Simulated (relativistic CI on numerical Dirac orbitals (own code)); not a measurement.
# Level scheme of Sm III

Calculated at this level of theory: Dirac-Coulomb-Breit CI, KLI orbitals optimised for each configuration, QED by a radiative potential, valence Slater integrals scaled by 0.75 (own radial code, finite nucleus).

CI space (outside the closed core [Xe]): 4f6.

The lowest level is 4f6 7F_0, with 92 % of that term; Hund's rules for 4f6 give 7F with J = 0, in agreement.

| No. | Configuration | Term | J | E (cm⁻¹) | % | Next component (%) | Lifetime (s) |
| --- | --- | --- | --- | --- | --- | --- | --- |
| 1 | 4f6 | 7F | 0 | 0.0 | 92 | 7 5D |  |
| 2 | 4f6 | 7F | 1 | 317.0 | 94 | 6 5D | 3.04e+02 |
| 3 | 4f6 | 7F | 2 | 864.7 | 96 | 4 5D | 5.20e+01 |
| 4 | 4f6 | 7F | 3 | 1561.2 | 97 | 2 5D | 2.63e+01 |
| 5 | 4f6 | 7F | 4 | 2348.1 | 98 | 1 5F | 2.12e+01 |
| 6 | 4f6 | 7F | 5 | 3185.8 | 97 | 2 5G | 2.35e+01 |
| 7 | 4f6 | 7F | 6 | 4045.5 | 96 | 4 5G | 3.95e+01 |
| 8 | 4f6 | 5D | 0 | 12429.4 | 78 | 15 3P | 1.59e-01 |
| 9 | 4f6 | 5D | 1 | 13792.8 | 86 | 8 3P | 1.66e-01 |
| 10 | 4f6 | 5D | 2 | 15731.9 | 93 | 3 7F | 1.79e-01 |
| 11 | 4f6 | 5L | 6 | 17834.2 | 90 | 8 3K | 2.75e+01 |
| 12 | 4f6 | 5D | 3 | 18011.2 | 94 | 2 5F | 2.27e-01 |
| 13 | 4f6 | 5L | 7 | 18676.9 | 94 | 4 3K | 2.93e+01 |
| 14 | 4f6 | 5L | 8 | 19409.1 | 96 | 2 3K | 3.38e+01 |
| 15 | 4f6 | 5G | 2 | 19625.3 | 92 | 7 3F | 5.68e-01 |
| 16 | 4f6 | 5G | 3 | 19796.4 | 82 | 13 5H | 2.96e-01 |
| 17 | 4f6 | 5G | 6 | 19814.6 | 64 | 17 5H | 1.89e-01 |
| 18 | 4f6 | 5G | 4 | 19852.0 | 73 | 19 5H | 2.64e-01 |
| 19 | 4f6 | 5G | 5 | 19853.6 | 69 | 22 5H | 2.01e-01 |
| 20 | 4f6 | 5L | 9 | 19997.0 | 96 | 3 3M | 7.25e+01 |
| 21 | 4f6 | 5L | 10 | 20354.6 | 94 | 6 3M | 5.30e+02 |
| 22 | 4f6 | 5D | 4 | 20599.5 | 90 | 3 5F | 3.26e-01 |
| 23 | 4f6 | 5H | 3 | 22998.2 | 82 | 14 5G | 1.17e+00 |
| 24 | 4f6 | 5H | 7 | 23171.0 | 76 | 16 5I | 2.04e+00 |
| 25 | 4f6 | 5H | 4 | 23387.0 | 65 | 21 5G | 8.21e-01 |
| 26 | 4f6 | 5H | 6 | 23592.8 | 55 | 20 5G | 6.01e-01 |
| 27 | 4f6 | 5H | 5 | 23603.9 | 54 | 24 5G | 6.02e-01 |
| 28 | 4f6 | 3P | 0 | 24543.6 | 68 | 17 5D |  |
| 29 | 4f6 | 5F | 2 | 25635.5 | 82 | 5 3D |  |
| 30 | 4f6 | 5I | 4 | 25704.3 | 78 | 11 5H |  |
| 31 | 4f6 | 5F | 3 | 25724.7 | 78 | 7 5G |  |
| 32 | 4f6 | 5F | 1 | 25898.5 | 94 | 5 3D |  |
| 33 | 4f6 | 5I | 5 | 26079.1 | 55 | 21 5H |  |
| 34 | 4f6 | 5F | 4 | 26093.5 | 77 | 9 5G |  |
| 35 | 4f6 | 5I | 6 | 26469.7 | 53 | 24 5H |  |
| 36 | 4f6 | 5I | 8 | 26482.4 | 88 | 7 3K |  |
| 37 | 4f6 | 5F | 5 | 26490.6 | 84 | 7 5G |  |
| 38 | 4f6 | 5I | 7 | 26907.6 | 69 | 19 5H |  |
| 39 | 4f6 | 5K | 5 | 27893.6 | 63 | 20 5I |  |
| 40 | 4f6 | 3I | 6 | 28621.2 | 28 | 20 5I |  |
| 41 | 4f6 | 3P | 1 | 28764.9 | 87 | 11 5D |  |
| 42 | 4f6 | 3O | 10 | 28853.1 | 67 | 12 1N |  |
| 43 | 4f6 | 5K | 6 | 29014.9 | 71 | 13 3K |  |
| 44 | 4f6 | 5K | 7 | 29684.9 | 82 | 9 3K |  |
| 45 | 4f6 | 5K | 8 | 29790.5 | 55 | 20 3M |  |

Energies count from the lowest computed level; lifetimes are radiative, by E1, M1, E2, M2 decay to levels of this space only; some are left blank where a channel outside the calculation adds to the decay or the decay crosses a small, uncertain gap.

The mean weight of the leading LS term, summed over parents, in these 45 levels is 79 %, and that of the leading jj configuration (from the same eigenvectors) 44 %, so LS coupling describes them better.

One configuration and one scale for all Slater integrals: terms of lower spin can come out thousands of cm⁻¹ low, and their order can be wrong. 6 of the 13 excited levels that our extract of the measured tables holds in this range could be paired (the sources list more); they are missed by 48 cm⁻¹ on average and 70 at most, and levels without a partner can miss by more. Some levels of the ground configuration have no partner and can miss by 10 % or more.

Landé's interval rule says that E(J) − E(J−1) = AJ with one A. For the ground term the intervals give A = 317.0, 273.9, 232.2, 196.7, 167.5, 143.3 cm⁻¹ for J = 1, 2, 3, 4, 5, 6; the multiplet is regular.

LS names give the leading component of a level, which can be under half, so a name can repeat, a term be missing and a line seem to break the LS rules.

Time and hardware: the run behind this needed 0.6 s (wall time) on one thread (processor not recorded).
